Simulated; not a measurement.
Reaction (ligand exchange at the Sn–C bond): `B[CH2][SnH2][F]` + NH₃ → `[NH2][SnH2][F]` + `BC`

Isolated molecules relaxed with PBE0-D4/def2-TZVP; ΔE leaves out vibrations. CBS: MP2 limit from def2 TZ/QZ plus the TZ coupled-cluster correction, frozen cores. This one scheme is used for every species. DFT in def2-TZVPP. def2 core potentials past Kr. For Sn outer-core shells are correlated without core-valence functions, which leaves a few kJ/mol of doubt a bond. One conformer a species, not always the lowest.

| level | ΔE (kJ/mol) |
| --- | --- |
| B2PLYP | 4.3 |
| PBE | 10.2 |
| MP2/def2-TZVPP | 13.4 |
| MP2/def2-QZVPP | 14.2 |

Question: What does CCSD(T)/CBS give? (Estimate.)

Answer: the program gave: +12.6 kJ/mol. The listed levels differ from it by -8.3, -2.4, 0.8, 1.6 kJ/mol.

Largest T1 diagnostic among the species: 0.013.

The D4 term adds +4.9 kJ/mol with B3LYP and +2.7 kJ/mol with PBE0; it sums over pairs of atoms, weighted by their polarisabilities, and B3LYP, whose exchange is more repulsive, gets the larger term. In def2-TZVPP, CCSD(T) changes the Hartree–Fock value by +20.7 kJ/mol (the triples alone add +2.9 kJ/mol) and MP2 changes it by +22.8 kJ/mol.

B3LYP here is the variant with VWN-RPA as its local correlation; programs differ in this.

CCSD(T)/CBS has its own doubt, a few kJ/mol and more with outer-core shells, so smaller differences from it don't rank the levels.

Wall-clock times of runs on species here (4 to 10 atoms): PBE0-D4/def2-TZVPP single point (4 runs), 0.46 to 1.6 s each on 2 to 4 threads; PBE0-D4/def2-TZVP vibrational analysis (2 runs), 7.5 to 38 s each on 2 threads. They ran on AMD EPYC 7R13 or Intel Xeon 6975P-C (where recorded). Some hosts were shared, so the times are rough. The program was a development build.
